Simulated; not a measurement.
One composition, many first guesses: YH2. Multiplicity 2 throughout.

Method: Hartree-Fock/def2-TZVP with def2 ECPs, unrestricted.

|  | start | first stationary point | final structure | point group | ΔE (kcal/mol) |
|---|---|---|---|---|---|
| A | bent 120 | minimum | same bonds, bent, 119° | C2v | 0.0 |
| B | linear | saddle of order 2 (D∞h; linear; against the end: H–Y 2.07 against 2.00 Å; sorted bond angles differing by up to 61°) | same bonds, bent, 119° | C2v | 0.0 |
| C | bent 150 | minimum | same bonds, bent, 119° | C2v | 0.0 |
| D | bent 90 | minimum | same bonds, bent, 119° | C2v | 0.0 |

A symmetric start tends to keep its symmetry and may stop on a saddle point; such points were followed down their imaginary modes. ΔE is the electronic energy of the final structure above the lowest one found. Bonds are judged by distance (1.2 times the sum of covalent radii, 1.32 for bridging hydrogen, 1.5 where pieces are held stiffly; atoms across a flat four-ring of two O, N, S or halogen bridges, and doubly bridged s-block atoms, are not joined). A few starts can't show that the lowest structure is among them.
Spin–orbit coupling is left out, which matters for heavy atoms. The multiplicity was held at 2; other spin states were not compared, and one may lie lower.
